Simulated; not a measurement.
The numbers below are computed, except where a source is named.
Lv, 116 electrons, occupied as [Rn] 5f14 6d9 7s2 7p5 (a chosen configuration; the ground configuration is not known).

Level of theory: Dirac Kohn-Sham, revPBE, spin-unpolarised, spherical densities, finite nucleus; open shells fill j = l - 1/2 first; Fermi nuclear charge, rms radius 6.12 fm (estimated from 0.836 A^(1/3) + 0.57 fm) (a radial shooting solver on a logarithmic mesh with Libxc functionals).

Energy parts (hartree):
| part | energy |
|---|---|
| total | -52239.7458 |
| kinetic | 77916.9185 |
| electron-nucleus | -147728.0305 |
| Hartree | 18329.1581 |
| exchange-correlation | -757.7919 |

Orbitals (lengths in bohr, moments of r in powers of bohr; r(max) is where P^2 peaks):
\begin{tabular}{lrrr}
orbital & occ. & eigenvalue (hartree) & r(max) \\ \hline
1s1/2 & 2 & -7753.676 & 0.004763 \\
2s1/2 & 2 & -1604.281 & 0.03223 \\
2p1/2 & 2 & -1570.125 & 0.02033 \\
2p3/2 & 4 & -1080.702 & 0.03314 \\
3s1/2 & 2 & -433.8184 & 0.09351 \\
3p1/2 & 2 & -415.6890 & 0.08446 \\
3p3/2 & 4 & -296.6027 & 0.1091 \\
3d3/2 & 4 & -266.8593 & 0.08220 \\
3d5/2 & 6 & -247.5122 & 0.08808 \\
4s1/2 & 2 & -126.4875 & 0.2075 \\
4p1/2 & 2 & -117.2726 & 0.2012 \\
4p3/2 & 4 & -82.93692 & 0.2460 \\
4d3/2 & 4 & -68.34466 & 0.2320 \\
4d5/2 & 6 & -63.03447 & 0.2431 \\
4f5/2 & 6 & -43.94171 & 0.1977 \\
4f7/2 & 8 & -42.36103 & 0.2024 \\
5s1/2 & 2 & -34.28885 & 0.4117 \\
5p1/2 & 2 & -30.04077 & 0.4136 \\
5p3/2 & 4 & -19.95809 & 0.4962 \\
5d3/2 & 4 & -13.70348 & 0.5098 \\
5d5/2 & 6 & -12.31510 & 0.5321 \\
6s1/2 & 2 & -7.05023 & 0.8031 \\
6p1/2 & 2 & -5.42475 & 0.8354 \\
5f5/2 & 6 & -4.84733 & 0.5618 \\
5f7/2 & 8 & -4.53375 & 0.5735 \\
6p3/2 & 4 & -3.10895 & 1.022 \\
6d3/2 & 4 & -1.16546 & 1.176 \\
6d5/2 & 5 & -0.95427 & 1.241 \\
7s1/2 & 2 & -0.82620 & 1.731 \\
7p1/2 & 2 & -0.42541 & 1.949 \\
7p3/2 & 3 & -0.16484 & 2.628 \\
\end{tabular}

The highest occupied level is 7p3/2 at -4.486 eV. The electron density at the nucleus is 5.056e+07 e/bohr^3.

The calculation behind this took 0.23 s of wall time on one thread (processor not recorded).
